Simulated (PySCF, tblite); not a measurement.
Isomers of C4H5ClSi, one GFN2-xTB conformer each. Single-point energies are computed at PBE0/pcSseg-1 (PySCF, gas phase, no added dispersion term), electronic only.

| SMILES | GFN2-xTB relative energy (kcal/mol) |
| --- | --- |
| ClC1=CC=C[SiH2]1 | 1.7 |
| ClC1=C[SiH2]C=C1 | 0.0 |

Q: What does PBE0/pcSseg-1 give for the same structures?

A: 
| SMILES | PBE0/pcSseg-1 E (Eh) | PBE0/pcSseg-1 (kcal/mol) | GFN2-xTB (kcal/mol) | point group |
| --- | --- | --- | --- | --- |
| ClC1=C[SiH2]C=C1 | -904.57414 | 0.0 | 0.0 | Cs |
| ClC1=CC=C[SiH2]1 | -904.57013 | 2.5 | 1.7 | Cs |

Both levels put the same isomer lowest. 

Q: Which frontier levels, dipoles and rotational constants go with these structures?

A: 
| SMILES | HOMO (eV, PBE0/pcSseg-1) | LUMO (eV) | dipole (D) | A, B, C (MHz) |
| --- | --- | --- | --- | --- |
| ClC1=C[SiH2]C=C1 | -6.93 | -1.78 | 1.68 | 6317, 1449, 1196 |
| ClC1=CC=C[SiH2]1 | -6.62 | -1.79 | 1.66 | 4694, 1728, 1282 |

Q: What happens when harmonic zero-point energies from GFN2-xTB frequencies are added?

A: 
```tsv
SMILES	ZPE (kcal/mol)	electronic (kcal/mol)	with ZPE (kcal/mol)
ClC1=C[SiH2]C=C1	44.1	0.0	0.0
ClC1=CC=C[SiH2]1	44.2	2.5	2.6
```

The zero-point energies span 0.1 kcal/mol. The order is unchanged.

Q: As an exercise, what shares would exp(−E/RT) give at 298.15 K from these electronic energies alone (no entropy, no degeneracies)?

A: RT = 0.592 kcal/mol: ClC1=C[SiH2]C=C1 98.6 %, ClC1=CC=C[SiH2]1 1.4 %.

Wall times with 11 atoms in the input: PBE0/pcSseg-1 NMR shielding in PySCF (2 runs), 27 to 43 s each. They ran on one thread of Arm Neoverse N1 or Intel Xeon at 2.5 GHz. The times give a sense of scale. The hosts were shared, so the times are rough.
